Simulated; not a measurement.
Neutral oganesson, configuration [Rn] 5f14 6d10 7s2 7p6 (a chosen configuration; the ground configuration is not known). Method: Dirac Kohn-Sham, BLYP, spin-unpolarised, spherical densities, finite nucleus; Fermi nuclear charge, rms radius 6.14 fm; computed with a radial shooting solver on a logarithmic mesh with Libxc functionals.

Spin-orbit splittings of the eigenvalues, e(l+1/2) - e(l-1/2), with zeta = 2 splitting/(2l+1) and mean radii in bohr:

| shell | occ. | splitting (eV) | zeta (eV) | <r> j=l-1/2 | <r> j=l+1/2 |
|---|---|---|---|---|---|
| 2p | 6 | 14780 | 9852 | 0.02737 | 0.04195 |
| 3p | 6 | 3607 | 2405 | 0.08866 | 0.1147 |
| 3d | 10 | 569.8 | 227.9 | 0.09740 | 0.1042 |
| 4p | 6 | 1046 | 697.4 | 0.2024 | 0.2492 |
| 4d | 10 | 157.8 | 63.13 | 0.2400 | 0.2518 |
| 4f | 14 | 47.23 | 13.50 | 0.2306 | 0.2361 |
| 5p | 6 | 311.6 | 207.7 | 0.4111 | 0.4998 |
| 5d | 10 | 42.14 | 16.86 | 0.5221 | 0.5468 |
| 5f | 14 | 9.795 | 2.798 | 0.6062 | 0.6203 |
| 6p | 6 | 74.46 | 49.64 | 0.8450 | 1.056 |
| 6d | 10 | 6.956 | 2.782 | 1.262 | 1.344 |
| 7p | 6 | 9.102 | 6.068 | 2.091 | 2.994 |

Cost: the run behind this needed 0.21 s (wall time) on one thread (processor not recorded).
